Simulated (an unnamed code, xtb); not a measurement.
One start relaxed at several levels (xtb for GFN2-xTB, else the unnamed code in def2-TZVP; the unnamed code runs unrestricted): [SiH2(Me)2]+ (intended: bonds 6 C–H, 2 C–Si, 2 H–Si), positions of Si1 and C2 exchanged.

```xyz
11

Si    -0.6522     1.1615    -0.8598
C      0.3940    -0.3885    -0.5297
C      0.3127    -0.8269     1.3160
H      1.7891    -0.1303    -0.9124
H     -0.1251    -1.5100    -1.3245
H     -1.6933     1.0042    -0.5912
H     -0.6235     1.4355    -1.9103
H     -0.2926     2.0138    -0.2897
H      0.9037    -1.7117     1.5335
H     -0.7068    -1.0286     1.6332
H      0.6939    -0.0190     1.9348
```
Charge +1, spin multiplicity 2.

Bonds are judged by distance (1.2 times the sum of covalent radii, 1.32 for bridging hydrogen, 1.5 where pieces are held stiffly; atoms across a flat four-ring of two O, N, S or halogen bridges, and doubly bridged s-block atoms, are not joined).

The multiplicity alone is fixed; the levels may sit in different spatial states.

```csv
level,first stationary point,lowering from it (kcal/mol),final structure,point group,C–C bonds (Å),C–Si bonds (Å),C–H bonds (Å),lowest mode (cm⁻¹),"rough cost (core-s, shared machine)"
GFN2-xTB,minimum,0.0,"lost Si–C, Si–H, Si–H, C–H …; formed Si–H, Si–H, Si–H, C–C … (bonds: 1 C–C, 5 C–H, 1 C–Si, 3 H–Si)",Cs,1.468,2.114,1.085 to 1.104,122,-
PBE,minimum,0.0,"lost Si–C, Si–H, Si–H, C–H …; formed Si–H, Si–H, Si–H, C–C … (bonds: 1 C–C, 5 C–H, 1 C–Si, 3 H–Si)",Cs,1.466,2.170,1.099 to 1.127,123,300
B3LYP (VWN5),minimum,0.0,"lost Si–C, Si–H, Si–H, C–H …; formed Si–H, Si–H, Si–H, C–C … (bonds: 1 C–C, 5 C–H, 1 C–Si, 3 H–Si)",Cs,1.468,2.212,1.091 to 1.115,119,500
```

GFN2-xTB: The intended structure (bonds 6 C–H, 2 C–Si, 2 H–Si) lies 9.47 kcal/mol higher at this level.
GFN2-xTB: This xTB method has no spin polarisation; the multiplicity only sets the occupations.
PBE: Another start of this set ends 5.78 kcal/mol lower at this level (the intended structure, bonds 6 C–H, 2 C–Si, 2 H–Si; C2v).
PBE, B3LYP (VWN5): At the end point <S²> = 0.75.
B3LYP (VWN5): Another start of this set ends 5.96 kcal/mol lower at this level (CH5Si + CH3, closest contact Si···C 2.27 Å; Cs).
